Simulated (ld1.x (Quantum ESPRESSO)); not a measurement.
**ruthenium (Ru): TM pseudisation with PBE, fully relativistic reference atom.**

ld1.x (Quantum ESPRESSO) 7.5 was run on this input:

```
&input
   title='Ru', zed=44., rel=2, dft='PBE', iswitch=3,
   config='[Kr] 4d7 5s1 5p0', rel_dist='average',
   nld=5, rlderiv=4.50, eminld=-2.0, emaxld=5.0, deld=0.02
 /
 &inputp
   pseudotype=2, tm=.true., lloc=-1, rcloc=1.10,
   nlcc=.false.,
   file_pseudopw='Ru.UPF', file_wfcaegen='ae.wfc', file_wfcncgen='nc.wfc', file_beta='beta', file_chi='chi'
 /
3
5S  1  0   1.00   0.00  2.15  2.15  0.0
5P  2  1   0.00   0.00  4.15  4.15  0.0
4D  3  2   7.00   0.00  1.45  1.45  0.0
 &test
   configts(1)='4d7 5s1 5p0'
 /
```

Command:

```bash
ld1.x < Ru.in > Ru.out
```

The program printed (shortened: banner, matrices, multipoles, cross overlaps and the repeated all-electron block are left out):

```
Program LD1 v.7.5
     --------------------------- All-electron run ----------------------------

     Ru
     dirac relativistic calculation

     atomic number is 44.00
     dft =PBE   lsd =0 sic =0 latt =0  beta=0.20 tr2=1.0E-14
     Exchange-correlation= PBE
                           (   1   4   3   4   0   0   0)
     mesh =1233 r(mesh) = 101.06970 a.u. xmin = -7.00 dx = 0.01250
     1 Ry =  13.60569312 eV, c = 137.03599908

     n l j   nl                  e(Ry)          e(Ha)          e(eV)
     Spin orbit split results
     1 0 0.5 1S 1( 2.00)     -1611.5423      -805.7711    -21926.1494
     2 0 0.5 2S 1( 2.00)      -231.6535      -115.8268     -3151.8065
     2 1 0.5 2P 1( 2.00)      -214.0448      -107.0224     -2912.2275
     2 1 1.5 2P 1( 4.00)      -204.4220      -102.2110     -2781.3025
     3 0 0.5 3S 1( 2.00)       -40.7966       -20.3983      -555.0661
     3 1 0.5 3P 1( 2.00)       -33.9664       -16.9832      -462.1366
     3 1 1.5 3P 1( 4.00)       -32.3337       -16.1669      -439.9230
     4 0 0.5 4S 1( 2.00)        -5.6101        -2.8051       -76.3299
     4 1 0.5 4P 1( 2.00)        -3.5804        -1.7902       -48.7133
     4 1 1.5 4P 1( 4.00)        -3.3320        -1.6660       -45.3346
     3 2 1.5 3D 1( 4.00)       -20.2481       -10.1241      -275.4900
     3 2 2.5 3D 1( 6.00)       -19.9301        -9.9650      -271.1624
     4 2 1.5 4D 1( 2.80)        -0.3967        -0.1984        -5.3979
     4 2 2.5 4D 1( 4.20)        -0.3731        -0.1865        -5.0762
     5 0 0.5 5S 1( 1.00)        -0.3116        -0.1558        -4.2397
     5 1 0.5 5P 1( 0.00)        -0.0723        -0.0361        -0.9835
     5 1 1.5 5P 1( 0.00)        -0.0648        -0.0324        -0.8817
     Averaged results
     1 0     1S 1( 2.00)     -1611.5423      -805.7711    -21926.1494
     2 0     2S 1( 2.00)      -231.6535      -115.8268     -3151.8065
     2 1     2P 1( 6.00)      -207.6296      -103.8148     -2824.9442
     3 0     3S 1( 2.00)       -40.7966       -20.3983      -555.0661
     3 1     3P 1( 6.00)       -32.8780       -16.4390      -447.3275
     4 0     4S 1( 2.00)        -5.6101        -2.8051       -76.3299
     4 1     4P 1( 6.00)        -3.4148        -1.7074       -46.4608
     3 2     3D 1(10.00)       -20.0573       -10.0286      -272.8934
     4 2     4D 1( 7.00)        -0.3826        -0.1913        -5.2049
     5 0     5S 1( 1.00)        -0.3116        -0.1558        -4.2397
     5 1     5P 1( 0.00)        -0.0673        -0.0336        -0.9156

     final scf error:  5.1E-15 reached in  26 iterations

     Etot =   -9063.085871 Ry,   -4531.542936 Ha, -123309.565114 eV

     Ekin =    9431.349920 Ry,    4715.674960 Ha,  128320.052744 eV
     Encl =  -21925.106992 Ry,  -10962.553496 Ha, -298306.277426 eV
     Eh   =    3697.973749 Ry,    1848.986875 Ha,   50313.496006 eV
     Exc  =    -267.302548 Ry,    -133.651274 Ha,   -3636.836438 eV

     normalization and overlap integrals

     s(1S/1S) =  1.000000  <r> =   0.0334  <r2> =    0.0015  r(max) =   0.0216
     s(2S/2S) =  1.000000  <r> =   0.1453  <r2> =    0.0250  r(max) =   0.1229
     s(2P/2P) =  1.000000  <r> =   0.1236  <r2> =    0.0188  r(max) =   0.0957
     s(2P/2P) =  1.000000  <r> =   0.1284  <r2> =    0.0201  r(max) =   0.0993
     s(3S/3S) =  1.000000  <r> =   0.4024  <r2> =    0.1855  r(max) =   0.3600
     s(3P/3P) =  1.000000  <r> =   0.3956  <r2> =    0.1822  r(max) =   0.3467
     s(3P/3P) =  1.000000  <r> =   0.4063  <r2> =    0.1920  r(max) =   0.3600
     s(4S/4S) =  1.000000  <r> =   1.0190  <r2> =    1.1775  r(max) =   0.9193
     s(4P/4P) =  1.000000  <r> =   1.1075  <r2> =    1.4077  r(max) =   0.9664
     s(4P/4P) =  1.000000  <r> =   1.1387  <r2> =    1.4888  r(max) =   0.9909
     s(3D/3D) =  1.000000  <r> =   0.3821  <r2> =    0.1749  r(max) =   0.2984
     s(3D/3D) =  1.000000  <r> =   0.3856  <r2> =    0.1780  r(max) =   0.3022
     s(4D/4D) =  1.000000  <r> =   1.6853  <r2> =    3.5641  r(max) =   1.2102
     s(4D/4D) =  1.000000  <r> =   1.7140  <r2> =    3.6972  r(max) =   1.2255
     s(5S/5S) =  1.000000  <r> =   3.3897  <r2> =   13.3312  r(max) =   2.7273
     s(5P/5P) =  1.000000  <r> =   5.1717  <r2> =   32.1536  r(max) =   3.8221
     s(5P/5P) =  1.000000  <r> =   5.3850  <r2> =   34.8652  r(max) =   4.0181

     ------------------------ End of All-electron run ------------------------

     --------------------- Generating NC pseudopotential ---------------------

      Generating local potential from pseudized AE potential:
      Matching radius rcloc =   1.1000

      Local pseudo, rcloc= 1.095 Estimated cut-off energy=    20.80 Ry

     Fully relativistic calculation: |psi|^2

     Wfc 5S LC norm =  0.99996767 SC norm =  0.00003181 missing  0.00000052

     Wfc 5P LC norm =  0.99998714 SC norm =  0.00001281 missing  0.00000005

     Wfc 5P LC norm =  0.99998825 SC norm =  0.00001036 missing  0.00000139

     Wfc 4D LC norm =  0.99985506 SC norm =  0.00014494 missing  0.00000001

     Wfc 4D LC norm =  0.99985889 SC norm =  0.00014102 missing  0.00000009

      Wfc   5S  rcut= 2.151  Using Troullier-Martins method

      Wfc   5P  rcut= 4.120  Using Troullier-Martins method

      Wfc   5P  rcut= 4.120  Using Troullier-Martins method

      Wfc   4D  rcut= 1.442  Using Troullier-Martins method

      Wfc   4D  rcut= 1.442  Using Troullier-Martins method

     ------------------- End of pseudopotential generation -------------------

     Computing logarithmic derivative in   4.52483
     Computing logarithmic derivative in   4.52483
     Computing the partial wave expansion
     R is outside the sphere for l=    0 j= 0.50
     R is outside the sphere for l=    1 j= 0.50
     R is outside the sphere for l=    1 j= 1.50
     R is outside the sphere for l=    2 j= 1.50
     R is outside the sphere for l=    2 j= 2.50

     ---------------------- Testing the pseudopotential ----------------------

     Ru
     dirac relativistic calculation

     atomic number is 44.00   valence charge is  8.00
     dft =PBE   lsd =0 sic =0 latt =0  beta=0.20 tr2=1.0E-14
     mesh =1233 r(mesh) = 101.06970 xmin = -7.00 dx = 0.01250

     n l  j  nl             e AE (Ry)       e PS (Ry)    De AE-PS (Ry)
     3 2 1.5 4D   1( 2.80)       -0.39674       -0.39670       -0.00004
     3 2 2.5 4D   1( 4.20)       -0.37309       -0.37311        0.00002
     1 0 0.5 5S   1( 1.00)       -0.31161       -0.31161       -0.00000
     2 1 0.5 5P   1( 0.00)       -0.07229       -0.07229       -0.00000
     2 1 1.5 5P   1( 0.00)       -0.06480       -0.06480        0.00000

     eps = 1.0E-14  iter = 18

     Etot =   -9063.085871 Ry,   -4531.542936 Ha, -123309.565114 eV
     Etotps =   -32.338449 Ry,     -16.169225 Ha,    -439.987017 eV

     Ekin =      33.571811 Ry,      16.785905 Ha,     456.767756 eV
     Encl =     -95.631062 Ry,     -47.815531 Ha,   -1301.126878 eV
     Ehrt =      31.211529 Ry,      15.605764 Ha,     424.654481 eV
     Ecxc =      -6.310779 Ry,      -3.155390 Ha,     -85.862524 eV
     Epseu=       4.820052 Ry,       2.410026 Ha,      65.580148 eV

     ---------------------- End of pseudopotential test ----------------------
```

Note: ghost states, extra bound levels that the all-electron valence spectrum of the same l lacks: s at -230.7 eV, p3/2 at -104.6 eV, p1/2 at -100.9 eV. A true bound ghost makes a file unfit for plane-wave use.

Generation and configuration tests took about 3.7 s on one core of a shared server CPU.

Transferability test of the new file with ld1.x, input:

```
&input
   title='Ru', zed=44., rel=2, dft='PBE', iswitch=2,
   config='[Kr] 4d7 5s1 5p0', rel_dist='average'
 /
 &test
   file_pseudo='Ru.UPF', nconf=8,
   configts(1)='4d7 5s1 5p0',
   configts(2)='4d7 5s0 5p0',
   configts(3)='4d6 5s0 5p0',
   configts(4)='4d5 5s0 5p0',
   configts(5)='4d8 5s0 5p0',
   configts(6)='4d6 5s2 5p0',
   configts(7)='4d7.5 5s0.5 5p0',
   configts(8)='4d7 5s0 5p1'
 /
```

```bash
ld1.x < Ru.test.in > Ru.test.out
```

Pseudopotential blocks of its output, shortened (energy terms left out; the distinct warnings before each block abridged to one line each):

```
     ---------------------- Testing the pseudopotential ----------------------

     n l  j  nl             e AE (Ry)       e PS (Ry)    De AE-PS (Ry)
     3 2 1.5 4D   1( 2.80)       -0.39674       -0.39670       -0.00004
     3 2 2.5 4D   1( 4.20)       -0.37309       -0.37311        0.00002
     1 0 0.5 5S   1( 1.00)       -0.31161       -0.31161       -0.00000
     2 1 0.5 5P   1( 0.00)       -0.07229       -0.07229       -0.00000
     2 1 1.5 5P   1( 0.00)       -0.06480       -0.06480        0.00000

     eps = 6.8E-15  iter = 21

     Etot =   -9063.085871 Ry,   -4531.542936 Ha, -123309.565114 eV
     Etotps =   -32.338449 Ry,     -16.169225 Ha,    -439.987016 eV

     ---------------------- End of pseudopotential test ----------------------

          ---------------------- Testing the pseudopotential ----------------------

     n l  j  nl             e AE (Ry)       e PS (Ry)    De AE-PS (Ry)
     3 2 1.5 4D   1( 2.80)       -0.93661       -0.93266       -0.00395
     3 2 2.5 4D   1( 4.20)       -0.91220       -0.90837       -0.00384
     1 0 0.5 5S   1( 0.00)       -0.77136       -0.76878       -0.00258
     2 1 0.5 5P   1( 0.00)       -0.46045       -0.45973       -0.00072
     2 1 1.5 5P   1( 0.00)       -0.44503       -0.44443       -0.00061

     eps = 1.1E-15  iter =  9

     Etot =   -9062.549810 Ry,   -4531.274905 Ha, -123302.271622 eV
     Etotps =   -31.803365 Ry,     -15.901683 Ha,    -432.706827 eV
     dEtot_ae =       0.536062 Ry
     dEtot_ps =       0.535084 Ry,   Delta E=       0.000978 Ry

     ---------------------- End of pseudopotential test ----------------------

          Warning: n=1, l=0 expected 0 nodes, found 1
     Warning: n=2, l=1 expected 0 nodes, found 1
     ---------------------- Testing the pseudopotential ----------------------

     n l  j  nl             e AE (Ry)       e PS (Ry)    De AE-PS (Ry)
     3 2 1.5 4D   1( 2.40)       -1.79024       -1.78938       -0.00086
     3 2 2.5 4D   1( 3.60)       -1.76284       -1.76186       -0.00098
     1 0 0.5 5S   1( 0.00)       -1.40107       -1.61000        0.20893  !
     2 1 0.5 5P   1( 0.00)       -1.00669       -1.00669        0.00000
     2 1 1.5 5P   1( 0.00)       -0.98110       -0.98110        0.00000

     eps = 3.9E-15  iter =  7

     Etot =   -9061.213168 Ry,   -4530.606584 Ha, -123284.085682 eV
     Etotps =   -30.469765 Ry,     -15.234882 Ha,    -414.562269 eV
     dEtot_ae =       1.872704 Ry
     dEtot_ps =       1.868684 Ry,   Delta E=       0.004019 Ry

     ---------------------- End of pseudopotential test ----------------------

          ---------------------- Testing the pseudopotential ----------------------

     n l  j  nl             e AE (Ry)       e PS (Ry)    De AE-PS (Ry)
     3 2 1.5 4D   1( 2.00)       -2.76311       -2.77343        0.01032  !
     3 2 2.5 4D   1( 3.00)       -2.73260       -2.74245        0.00986  !
     1 0 0.5 5S   1( 0.00)       -2.11250       -2.70957        0.59707  !
     2 1 0.5 5P   1( 0.00)       -1.64361       -1.64361        0.00000
     2 1 1.5 5P   1( 0.00)       -1.60767       -1.60767        0.00000

     eps = 9.7E-16  iter = 10

     Etot =   -9058.962672 Ry,   -4529.481336 Ha, -123253.466128 eV
     Etotps =   -28.215358 Ry,     -14.107679 Ha,    -383.889502 eV
     dEtot_ae =       4.123199 Ry
     dEtot_ps =       4.123091 Ry,   Delta E=       0.000108 Ry

     ---------------------- End of pseudopotential test ----------------------

          ---------------------- Testing the pseudopotential ----------------------

     n l  j  nl             e AE (Ry)       e PS (Ry)    De AE-PS (Ry)
     3 2 1.5 4D   1( 3.20)       -0.24493       -0.24356       -0.00138
     3 2 2.5 4D   1( 4.80)       -0.22335       -0.22220       -0.00116
     1 0 0.5 5S   1( 0.00)       -0.24970       -0.25189        0.00219
     2 1 0.5 5P   1( 0.00)       -0.04188       -0.04295        0.00108
     2 1 1.5 5P   1( 0.00)       -0.03669       -0.03781        0.00112

     eps = 2.2E-16  iter =  9

     Etot =   -9063.110420 Ry,   -4531.555210 Ha, -123309.899113 eV
     Etotps =   -32.361166 Ry,     -16.180583 Ha,    -440.296087 eV
     dEtot_ae =      -0.024549 Ry
     dEtot_ps =      -0.022716 Ry,   Delta E=      -0.001832 Ry

     ---------------------- End of pseudopotential test ----------------------

          BEWARE! Errors in PS-KS equations
     Warning: n=3, l=2 expected 0 nodes, found 1
     ---------------------- Testing the pseudopotential ----------------------

     n l  j  nl             e AE (Ry)       e PS (Ry)    De AE-PS (Ry)
     3 2 1.5 4D   1( 2.40)       -0.57928       -1.78938        1.21010  !
     3 2 2.5 4D   1( 3.60)       -0.55346       -1.76186        1.20840  !
     1 0 0.5 5S   1( 2.00)       -0.38125       -0.38125        0.00000
     2 1 0.5 5P   1( 0.00)       -0.10719       -0.10719        0.00000
     2 1 1.5 5P   1( 0.00)       -0.09678       -0.09678        0.00000

     eps = 9.5E-15  iter = 39

     Etot =   -9062.960873 Ry,   -4531.480437 Ha, -123307.864425 eV
     Etotps =   -31.232266 Ry,     -15.616133 Ha,    -424.936632 eV
     dEtot_ae =       0.124998 Ry
     dEtot_ps =       1.106183 Ry,   Delta E=      -0.981184 Ry

     ---------------------- End of pseudopotential test ----------------------

          ---------------------- Testing the pseudopotential ----------------------

     n l  j  nl             e AE (Ry)       e PS (Ry)    De AE-PS (Ry)
     3 2 1.5 4D   1( 3.00)       -0.31633       -0.31534       -0.00099
     3 2 2.5 4D   1( 4.50)       -0.29373       -0.29288       -0.00085
     1 0 0.5 5S   1( 0.50)       -0.27927       -0.28025        0.00098
     2 1 0.5 5P   1( 0.00)       -0.05640       -0.05689        0.00048
     2 1 1.5 5P   1( 0.00)       -0.05016       -0.05068        0.00052

     eps = 4.1E-15  iter = 29

     Etot =   -9063.109236 Ry,   -4531.554618 Ha, -123309.883011 eV
     Etotps =   -32.361338 Ry,     -16.180669 Ha,    -440.298427 eV
     dEtot_ae =      -0.023365 Ry
     dEtot_ps =      -0.022888 Ry,   Delta E=      -0.000477 Ry

     ---------------------- End of pseudopotential test ----------------------

          ---------------------- Testing the pseudopotential ----------------------

     n l  j  nl             e AE (Ry)       e PS (Ry)    De AE-PS (Ry)
     3 2 1.5 4D   1( 2.80)       -0.51162       -0.50981       -0.00181
     3 2 2.5 4D   1( 4.20)       -0.48756       -0.48581       -0.00175
     1 0 0.5 5S   1( 0.00)       -0.39089       -0.38959       -0.00131
     2 1 0.5 5P   1( 0.33)       -0.13274       -0.13258       -0.00016
     2 1 1.5 5P   1( 0.67)       -0.12358       -0.12345       -0.00013

     eps = 7.0E-15  iter =  9

     Etot =   -9062.831691 Ry,   -4531.415846 Ha, -123306.106818 eV
     Etotps =   -32.084805 Ry,     -16.042402 Ha,    -436.536005 eV
     dEtot_ae =       0.254180 Ry
     dEtot_ps =       0.253645 Ry,   Delta E=       0.000535 Ry

     ---------------------- End of pseudopotential test ----------------------
```
